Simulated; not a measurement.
Input:

Input:
```yaml
crystal:
  periodic: [false, false, false]
  atoms:
    - {symbol: C, position_ang: [0.00751336, 1.37087273, 0.17539980]}
    - {symbol: C, position_ang: [-1.14438497, 0.35348504, 0.23860383]}
    - {symbol: S, position_ang: [-0.00513306, -1.04373398, -0.26528146]}
    - {symbol: C, position_ang: [1.14640594, 0.33962309, 0.24881721]}
    - {symbol: H, position_ang: [0.00839729, 2.10697436, 0.97620320]}
    - {symbol: H, position_ang: [0.01493500, 1.89327114, -0.78020484]}
    - {symbol: H, position_ang: [-1.99362645, 0.46471405, -0.42827414]}
    - {symbol: H, position_ang: [-1.47835350, 0.10685418, 1.24474232]}
    - {symbol: H, position_ang: [2.00284367, 0.44053075, -0.41045608]}
    - {symbol: H, position_ang: [1.46838097, 0.08902300, 1.25788018]}
    - {symbol: H, position_ang: [0.00234600, -0.78550894, -1.59231227]}
basis:
  gaussian:
    orbitals: def2-TZVPD
hamiltonian:
  xc: {name: revPBE}
total_charge: 1
output: {forces: true}
```

**Question.** Predict the final energy.

**Answer.** -516.37530 Eh (revPBE/def2-TZVPD). The basis has 220 functions.
